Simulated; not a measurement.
Problem. The moscovium anion Mc0.5-, configuration [Rn] 5f14 6d10 7s2 7p(up 3, down 0.5) (fractional occupations, a model configuration). Calculated with a radial shooting solver on a logarithmic mesh with Libxc functionals: scalar-relativistic Kohn-Sham, PBE, spin-polarised, spherical densities, finite nucleus; Fermi nuclear charge, rms radius 6.1 fm (estimated from 0.836 A^(1/3) + 0.57 fm). Some entries of the table are withheld. Estimate them.

orbital  occ.  eigenvalue (eV)  <r^2> (bohr^2)
1s up       1        -206850.1       0.0001275
1s down     1        -206850.0       0.0001275
2s up       1        -42691.07        0.001846
2s down     1        -42691.06        0.001846
2p up       3        -31415.84        0.001988
2p down     3        -31415.83        0.001988
3s up       1        -11520.38         0.01210
3s down     1        -11520.37         0.01210
3p up       3        -8524.549         0.01490
3p down     3        -8524.540         0.01490
3d up       5        -6808.390         0.01282
3d down     5        -6808.382         0.01282
4s up       1        -3338.102         0.05397
4s down     1        -3338.091         0.05397
4p up       3        -2370.145         0.06975
4p down     3        -2370.133         0.06975
4d up       5        -1718.103         0.07538
4d down     5        -1718.091         0.07538
4f up       7        -1126.748         0.06765
4f down     7        -1126.736         0.06765
5s up       1        -890.7786          0.2061
5s down     1        -890.7561          0.2061
5p up       3        -566.4690          0.2809
5p down     3        -566.4488          0.2809
5d up       5        -326.4474          0.3576
5d down     5        -326.4212          0.3576
6s up       1        -173.0892          0.8260
6s down     1        -173.0286          0.8261
5f up       7        -108.6000          0.4972
5f down     7        -108.5633          0.4972
6p up       3              (1)           1.297
6p down     3              (2)           1.295
6d up       5         -18.4901           2.501
6d down     5         -18.2367           2.449
7s up       1         -15.5442             (3)
7s down     1         -14.7213             (4)
7p up       3              (5)           13.76
7p down   0.5              (6)           15.61

Solution. 
(1) 6p up eigenvalue (eV): -82.5266
(2) 6p down eigenvalue (eV): -82.4775
(3) 7s up <r^2> (bohr^2): 4.854
(4) 7s down <r^2> (bohr^2): 4.730
(5) 7p up eigenvalue (eV): -1.8960
(6) 7p down eigenvalue (eV): -0.6796

The calculation behind this took 0.37 s of wall time on one thread (processor not recorded).
